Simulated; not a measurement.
# Nudged elastic band run: FH₇O₂Si₂

input.yaml

```yaml
crystal:
  periodic: [false, false, false]
  atoms:
    - { symbol: Si, position_ang: [-2.197422, 0.290282, -0.560589] }
    - { symbol: F, position_ang: [-1.223258, -0.519398, -1.61558] }
    - { symbol: H, position_ang: [-3.427722, 0.684514, -1.28535] }
    - { symbol: H, position_ang: [-2.462767, -0.686811, 0.528979] }
    - { symbol: O, position_ang: [-1.412308, 1.644216, -0.079248] }
    - { symbol: H, position_ang: [0.552298, -0.196905, -0.849892] }
    - { symbol: O, position_ang: [0.927019, 0.23009, -0.064129] }
    - { symbol: Si, position_ang: [2.160499, -0.56383, 0.748706] }
    - { symbol: H, position_ang: [-0.487966, 1.462531, 0.173131] }
    - { symbol: H, position_ang: [2.476323, 0.284716, 1.928411] }
    - { symbol: H, position_ang: [1.726965, -1.922377, 1.194031] }
    - { symbol: H, position_ang: [3.368339, -0.706926, -0.118473] }
basis:
  gaussian: { orbitals: def2-SVP }
hamiltonian:
  xc: pbe0
  dispersion: d4
neb:
  order_check: false
  images: 1
  f_tol: 0.05
  max_iterations: 60
  climbing: false
  final_atoms:
    - { symbol: Si, position_ang: [-1.15140129, 0.60848803, -0.30310998] }
    - { symbol: F, position_ang: [-1.21526144, -2.23577346, -1.37287165] }
    - { symbol: H, position_ang: [-1.1679756, 0.90818981, -1.75103946] }
    - { symbol: H, position_ang: [-2.40964333, 0.01681675, 0.21577539] }
    - { symbol: O, position_ang: [-0.7775479, 2.03447973, 0.45701988] }
    - { symbol: H, position_ang: [-0.58428892, -1.84267817, -0.80298226] }
    - { symbol: O, position_ang: [0.07594287, -0.50106295, 0.02545216] }
    - { symbol: Si, position_ang: [1.69292445, -0.3015605, 0.4408445] }
    - { symbol: H, position_ang: [-0.93925395, 2.0939159, 1.40278137] }
    - { symbol: H, position_ang: [1.79664848, 0.25622053, 1.82008344] }
    - { symbol: H, position_ang: [2.31383543, -1.65278747, 0.39024624] }
    - { symbol: H, position_ang: [2.36602119, 0.61585379, -0.52220262] }
  initial_path:
    images:
      - { positions_ang: [[-2.197422, 0.290282, -0.560589], [-1.223258, -0.519398, -1.61558], [-3.427722, 0.684514, -1.28535], [-2.462767, -0.686811, 0.528979], [-1.412308, 1.644216, -0.079248], [0.552298, -0.196905, -0.849892], [0.927019, 0.23009, -0.064129], [2.160499, -0.56383, 0.748706], [-0.487966, 1.462531, 0.173131], [2.476323, 0.284716, 1.928411], [1.726965, -1.922377, 1.194031], [3.368339, -0.706926, -0.118473]] }
      - { positions_ang: [[-1.42407688, 0.41381999, -0.44545668], [-1.39933685, -1.44686752, -1.1888984], [-1.35325226, 0.78744638, -1.83511982], [-2.43273714, -0.12514732, 0.44217941], [-0.95082092, 1.85346922, 0.13160643], [-0.37765537, -1.46925097, -0.55922018], [0.23014124, -0.64450318, 0.1939574], [1.79331612, -0.39518556, 0.48453791], [-0.75135562, 2.05073938, 1.04284224], [1.89241411, 0.23103039, 1.80517757], [2.39070185, -1.72943078, 0.46250711], [2.38266173, 0.47398197, -0.53411599]] }
      - { positions_ang: [[-1.15140129, 0.60848803, -0.30310998], [-1.21526144, -2.23577346, -1.37287165], [-1.1679756, 0.90818981, -1.75103946], [-2.40964333, 0.01681675, 0.21577539], [-0.7775479, 2.03447973, 0.45701988], [-0.58428892, -1.84267817, -0.80298226], [0.07594287, -0.50106295, 0.02545216], [1.69292445, -0.3015605, 0.4408445], [-0.93925395, 2.0939159, 1.40278137], [1.79664848, 0.25622053, 1.82008344], [2.31383543, -1.65278747, 0.39024624], [2.36602119, 0.61585379, -0.52220262]] }
```

Launched with:

```bash
$ dft run input.yaml --threads 2 --pin off --max-ram 3072MiB --backend cpu --events-out ev --progress --plain --runs-dir out
```

Output, in part (warnings, iteration lines, the closing report on the highest movable image, with atoms numbered from 0):

```
NEB end point (image 0): max|allowed force component| = 1.216e-2 eV/Å (the criterion of neb.relax_end_points is 1.000e-2)
NEB end point (image 2): max|allowed force component| = 1.718e-2 eV/Å (the criterion of neb.relax_end_points is 1.000e-2)
NEB iter   1: max|band force component| = 6.974e0 eV/Å  barrier→ = 1.7637 eV  barrier← = 1.3703 eV  Δτ_max = 0.1946 Å  (72 SCF iters)
NEB iter   2: max|band force component| = 5.842e0 eV/Å  barrier→ = 1.8413 eV  barrier← = 1.4479 eV  Δτ_max = 0.1855 Å  (28 SCF iters)
NEB iter   3: max|band force component| = 4.676e0 eV/Å  barrier→ = 1.9482 eV  barrier← = 1.5548 eV  Δτ_max = 0.1928 Å  (27 SCF iters)
NEB iter   4: max|band force component| = 3.137e0 eV/Å  barrier→ = 2.0490 eV  barrier← = 1.6556 eV  Δτ_max = 0.1955 Å  (30 SCF iters)
NEB iter   5: max|band force component| = 1.870e0 eV/Å  barrier→ = 1.6965 eV  barrier← = 1.3031 eV  Δτ_max = 0.1951 Å  (27 SCF iters)
NEB iter   6: max|band force component| = 1.485e0 eV/Å  barrier→ = 1.1648 eV  barrier← = 0.7714 eV  Δτ_max = 0.1920 Å  (29 SCF iters)
NEB iter   7: max|band force component| = 7.685e-1 eV/Å  barrier→ = 0.8316 eV  barrier← = 0.4382 eV  Δτ_max = 0.1935 Å  (27 SCF iters)
NEB iter   8: max|band force component| = 1.260e0 eV/Å  barrier→ = 0.5290 eV  barrier← = 0.1356 eV  Δτ_max = 0.0988 Å  (28 SCF iters)
NEB iter   9: max|band force component| = 6.421e-1 eV/Å  barrier→ = 0.3934 eV  barrier← = 0.0000 eV  Δτ_max = 0.1934 Å  (26 SCF iters)
NEB iter  10: max|band force component| = 1.023e0 eV/Å  barrier→ = 0.3934 eV  barrier← = 0.0000 eV  Δτ_max = 0.0956 Å  (27 SCF iters)
NEB iter  11: max|band force component| = 2.502e-1 eV/Å  barrier→ = 0.3934 eV  barrier← = 0.0000 eV  Δτ_max = 0.1091 Å  (24 SCF iters)
NEB iter  12: max|band force component| = 1.975e-1 eV/Å  barrier→ = 0.3934 eV  barrier← = 0.0000 eV  Δτ_max = 0.0639 Å  (25 SCF iters)
NEB iter  13: max|band force component| = 1.510e-1 eV/Å  barrier→ = 0.3934 eV  barrier← = 0.0000 eV  Δτ_max = 0.2000 Å  (23 SCF iters)
NEB iter  14: max|band force component| = 4.811e-1 eV/Å  barrier→ = 0.3934 eV  barrier← = 0.0000 eV  Δτ_max = 0.0983 Å  (27 SCF iters)
NEB iter  15: max|band force component| = 2.634e-1 eV/Å  barrier→ = 0.3934 eV  barrier← = 0.0000 eV  Δτ_max = 0.0826 Å  (23 SCF iters)
NEB iter  16: max|band force component| = 1.377e-1 eV/Å  barrier→ = 0.3934 eV  barrier← = 0.0000 eV  Δτ_max = 0.0981 Å  (23 SCF iters)
NEB iter  17: max|band force component| = 7.132e-2 eV/Å  barrier→ = 0.3934 eV  barrier← = 0.0000 eV  Δτ_max = 0.0883 Å  (28 SCF iters)
NEB iter  18: max|band force component| = 1.128e-1 eV/Å  barrier→ = 0.3934 eV  barrier← = 0.0000 eV  Δτ_max = 0.0442 Å  (27 SCF iters)
NEB iter  19: max|band force component| = 1.335e-1 eV/Å  barrier→ = 0.3934 eV  barrier← = 0.0000 eV  Δτ_max = 0.0066 Å  (26 SCF iters)
NEB iter  20: max|band force component| = 6.159e-2 eV/Å  barrier→ = 0.3934 eV  barrier← = 0.0000 eV  Δτ_max = 0.0069 Å  (23 SCF iters)
NEB iter  21: max|band force component| = 3.882e-2 eV/Å  barrier→ = 0.3934 eV  barrier← = 0.0000 eV  Δτ_max = 0.0000 Å  (49 SCF iters)
Total energy: -22659.45647338 eV, -832.7196662656 hartree
Atom 0 at    -1.151401     0.608488    -0.303110 Å, force     0.000359     0.001965     0.003369 eV/Å
Atom 1 at    -1.215261    -2.235773    -1.372872 Å, force    -0.014426    -0.007581    -0.013744 eV/Å
Atom 2 at    -1.167976     0.908190    -1.751039 Å, force    -0.004201    -0.005135     0.001468 eV/Å
Atom 3 at    -2.409643     0.016817     0.215775 Å, force     0.001838     0.000825     0.000326 eV/Å
Atom 4 at    -0.777548     2.034480     0.457020 Å, force     0.003798    -0.004025    -0.011469 eV/Å
Atom 5 at    -0.584289    -1.842678    -0.802982 Å, force     0.017183     0.009006     0.011876 eV/Å
Atom 6 at     0.075943    -0.501063     0.025452 Å, force     0.001052     0.002490    -0.009024 eV/Å
Atom 7 at     1.692924    -0.301561     0.440844 Å, force    -0.007978     0.002609     0.004219 eV/Å
Atom 8 at    -0.939254     2.093916     1.402781 Å, force    -0.001958     0.004700     0.011191 eV/Å
Atom 9 at     1.796648     0.256221     1.820083 Å, force     0.000543    -0.004043     0.003753 eV/Å
Atom 10 at     2.313835    -1.652787     0.390246 Å, force     0.002352     0.003169     0.000731 eV/Å
Atom 11 at     2.366021     0.615854    -0.522203 Å, force     0.001439    -0.003978    -0.002696 eV/Å
Dipole moment:     0.222831     0.344920     0.531752 e Å
```

It converged. The highest image is an end point: on this band no image between the ends rises above it. So few images can step over the top or miss a turn of the path. The orbitals stay closed-shell, which can raise the energy where a bond breaks towards radicals; this wasn't checked here.

Final band (atoms are numbered from 1 in the order of the input):

| image | path coordinate (Å) | energy (eV) | Si1–F2 (Å) | H6–O7 (Å) | Si1–O7 (Å) |
| --- | --- | --- | --- | --- | --- |
| 0 | 0.00 | 0.00 | 1.65 | 0.97 | 3.16 |
| 1 | 3.54 | 0.03 | 1.65 | 0.97 | 3.31 |
| 2 | 7.07 | 0.39 | 3.04 | 1.71 | 1.69 |

The run took 53 s on 2 threads of Intel(R) Xeon(R) 6975P-C (Granite Rapids) (shared host), peak memory 0.28 GiB.
